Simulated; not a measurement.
The holmium ion Ho2+, configuration [Xe] 4f10 6s1 (not the ground configuration).

Calculated with a radial shooting solver on a logarithmic mesh with Libxc functionals: scalar-relativistic Kohn-Sham, LDA (Slater exchange, Perdew-Wang correlation), spin-polarised, spherical densities, finite nucleus; open shells are filled with parallel spins first (spin-orbit coupling, left out, can overturn this in heavy ions); Fermi nuclear charge, rms radius 5.2022 fm.

Energy parts (hartree):
total: -12606.3117
kinetic: 13627.7916
electron-nucleus: -30844.0446
Hartree: 4871.3833
exchange-correlation: -261.4421

Orbitals (lengths in bohr, moments of r in powers of bohr):
orbital  occ.  eigenvalue (hartree)      <r^4>      <r^2>
1s up       1             -2038.131  9.278e-07  0.0005891
1s down     1             -2038.131  9.278e-07  0.0005891
2s up       1             -341.6995  0.0001450   0.009182
2s down     1             -341.6963  0.0001450   0.009182
2p up       3             -302.9907  0.0001096   0.007446
2p down     3             -302.9883  0.0001096   0.007445
3s up       1             -77.03091   0.005524    0.06054
3s down     1             -76.96564   0.005514    0.06049
3p up       3             -65.19768   0.005816    0.06084
3p down     3             -65.13283   0.005802    0.06077
3d up       5             -50.12887   0.004579    0.05081
3d down     5             -50.07821   0.004563    0.05073
4s up       1             -15.96283     0.1343     0.3038
4s down     1             -15.82946     0.1344     0.3039
4p up       3             -12.06025     0.1768     0.3437
4p down     3             -11.92906     0.1774     0.3441
4d up       5              -6.78287     0.2743     0.4103
4d down     5              -6.65492     0.2767     0.4116
5s up       1              -2.65454      4.562      1.755
5s down     1              -2.59093      4.688      1.779
5p up       3              -1.71088      9.053      2.421
5p down     3              -1.66070      9.285      2.454
4f up       7              -1.02207      1.716     0.7945
4f down     3              -0.90786      1.996     0.8412
6s up       1              -0.64465      176.7      11.10
6s down     0              -0.60367      189.7      11.43

The highest occupied level is 6s up at -17.542 eV. The density falls to 0.001 e/bohr^3 at r = 4.13 bohr. The spin density at the nucleus is 58.30 e/bohr^3 (1s 0.20, 2s -1.13, 3s -11.09, 4s 2.30, 5s 9.07, 6s 58.95). Spin moment in Bohr magnetons: 5.

The run behind this needed 0.34 s of wall time on one thread (processor not recorded).
